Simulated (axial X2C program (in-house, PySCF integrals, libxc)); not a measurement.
Testing model relations on DbH

A bond curve at the PBE0 level, 2c, was computed with an in-house relativistic program for diatomic molecules (basis Db dyall-cv3z [15s16p12d9f4g], H dyall-v3z [6s2p1d] (cores contracted in-house)) for the state Ω = 2 (⟨Sz⟩ = -0.90, ⟨Lz⟩ = 2.90 at PBE0). Its fit gives Re = 1.8048 Å, ωe = 1772.7 cm⁻¹, ωexe = 27.5 cm⁻¹ and αe = 1.279e-01 cm⁻¹; the masses are 268.0000 and 1.0078 u. Two-component means X2C with spin–orbit coupling and atomic mean-field Coulomb and Gaunt terms.

Question: Find the reduced mass, Be and the force constant.

Answer: From the PBE0 values: μ = 1.0040 u. Be = 16.8576/(μ Re²) = 5.155 cm⁻¹. k = 5.8918×10⁻⁷ μ ωe² = 1.86 mdyn/Å.

Question: Scale the constants to the deuteride (D 2.0141 u) within the Born–Oppenheimer picture.

Answer: ρ = √(μH/μD) = 0.7087; ωe = 1256.3, ωexe = 13.8, Be = 2.589 cm⁻¹; the zero-point energy falls by 255 cm⁻¹.

Question: Where do the fundamental and the first overtone lie?

Answer: ν(1←0) = ωe − 2ωexe = 1717.7 cm⁻¹; ν(2←0) = 2ωe − 6ωexe = 3380.4 cm⁻¹.

Question: The dipole moment p changes by 1.94 D/Å at Re. What harmonic infrared intensity follows?

Answer: I = 42.256 × (dp/dR)²/μ = 160 km/mol.

Question: Estimate De from a Morse curve and compare with the computed well depth of 2.590 eV to Db + H.

Answer: De(Morse) = ωe²/(4ωexe) = 3.542 eV against 2.590 eV computed, a ratio of 1.37. The extrapolation overshoots: the well softens faster than a Morse curve, or the lowest atomic limit lies below the one to which the curve heads.

The state is one determinant whose occupation by symmetry is held fixed; it was picked as the lowest of a PBE0 search that is not exhaustive. De is counted from the lowest determinant-based energies of the atoms at the same level, without counterpoise correction. Density functionals use the spin component along the axis (collinear). Without a current term, density functionals place determinants with orbital angular momentum somewhat too high. With several unpaired electrons one determinant need not be a pure state. The lowest spin-free determinant has another configuration (M_S = 1, Λ = 0), so the order of states is uncertain and this need not be the ground state.

Time and hardware: the run behind this (2 atoms in its input) took 11 s of wall time on one thread of Arm Neoverse V2. The host was shared, so the time is rough.
